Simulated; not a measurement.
All-electron atom: O3+ in [He] 2s2 2p1.

All-electron calculation, non-relativistic Kohn-Sham, BLYP, spin-polarised, spherical densities, point nucleus; open shells are filled with parallel spins first. Program: a radial shooting solver on a logarithmic mesh with Libxc functionals.

Energy parts (eV):
part                     energy
total                 -1938.276
kinetic                1934.935
electron-nucleus      -4279.490
Hartree                 590.349
exchange-correlation   -184.069

Orbitals (lengths in bohr, moments of r in powers of bohr):
| orbital | occ. | eigenvalue (eV) | <r^4> |
|---|---|---|---|
| 1s up | 1 | -587.5240 | 0.007529 |
| 1s down | 1 | -586.4732 | 0.007458 |
| 2s up | 1 | -80.5935 | 2.196 |
| 2s down | 1 | -77.6726 | 2.333 |
| 2p up | 1 | -66.3749 | 2.125 |
| 2p down | 0 | -63.3305 | 2.324 |

The highest occupied level is 2p up at -66.375 eV. For comparison, the ionisation energy in NIST's Atomic Spectra Database is 77.414 eV (measured). In exact Kohn-Sham theory the highest level is minus the ionisation energy, but local and semilocal functionals leave it too shallow, through self-interaction and a potential that decays too fast; potentials with the right tail come closer. Virial ratio -V/T = 2.00173. The electron density at the nucleus is 320.1 e/bohr^3. The density falls to 0.001 e/bohr^3 at r = 2.34 bohr. Spin moment in Bohr magnetons: 1. Summed over all electrons, <r^2> = 3.397 bohr^2, which gives a Langevin (diamagnetic) susceptibility term of -2.69 x 10^-6 cm^3/mol.

Timing: the run behind this took 0.07 s of wall time on one thread (processor not recorded).
